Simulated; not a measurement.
`B[CH2][Al]([CH3])[CH3]` and `[CH3][Al]([CH3])[CH2]F` differ in one atom or group.

PBE0-D4/def2-TZVP geometries, multiplicity 1. Each molecule was computed in one conformer, which needn't be the lowest.

| property | `B[CH2][Al]([CH3])[CH3]` |
| --- | --- |
| HOMO energy (PBE0/def2-TZVPP) / eV | -7.78 |
| LUMO energy (PBE0/def2-TZVPP) / eV | -1.43 |
| LUMO energy (PBE/def2-TZVPP) / eV | -2.28 |
| LUMO energy (ωB97M-V/def2-TZVPP) / eV | 0.32 |
| HOMO–LUMO gap (PBE0/def2-TZVPP) / eV | 6.35 |
| LUMO energy (B3LYP/def2-TZVPP) / eV | -1.62 |

(1) Give the same properties after the change, and the shifts. (Estimate.)

## Answers

(1) The program gave:
```json
{"property": "HOMO energy (PBE0/def2-TZVPP) / eV", "`[CH3][Al]([CH3])[CH2]F`": "-7.36", "shift": "0.42"}
{"property": "LUMO energy (PBE0/def2-TZVPP) / eV", "`[CH3][Al]([CH3])[CH2]F`": "-0.63", "shift": "0.80"}
{"property": "LUMO energy (PBE/def2-TZVPP) / eV", "`[CH3][Al]([CH3])[CH2]F`": "-1.41", "shift": "0.87"}
{"property": "LUMO energy (ωB97M-V/def2-TZVPP) / eV", "`[CH3][Al]([CH3])[CH2]F`": "0.90", "shift": "0.58"}
{"property": "HOMO–LUMO gap (PBE0/def2-TZVPP) / eV", "`[CH3][Al]([CH3])[CH2]F`": "6.73", "shift": "0.38"}
{"property": "LUMO energy (B3LYP/def2-TZVPP) / eV", "`[CH3][Al]([CH3])[CH2]F`": "-0.88", "shift": "0.74"}
```

With PBE0 the HOMO rises by 0.42 eV and the LUMO rises by 0.80 eV, so the gap widens by about 0.38 eV. PBE moves the HOMO by 0.69 eV and ωB97M-V by 0.31 eV.

B3LYP here is the variant with VWN-RPA as its local correlation; programs differ in this.

Positive LUMOs are unbound, so they and the gaps depend on the basis.

Wall times of runs on species here (13 to 15 atoms): PBE0-D4/def2-TZVPP single point (2 runs), 2.6 to 4.1 s each; B97M-V/def2-TZVPP single point, 8.5 s; wB97M-V/def2-TZVPP single point (2 runs), 10 to 17 s each; PBE0-D4/def2-TZVP relaxation (2 runs), 21 s to 1.9 min each; PBE0-D4/def2-TZVP vibrational analysis, 2.6 min. They ran on 4 threads of Arm Neoverse V1 or Arm Neoverse V2. The hosts were shared, and the program was a development build.
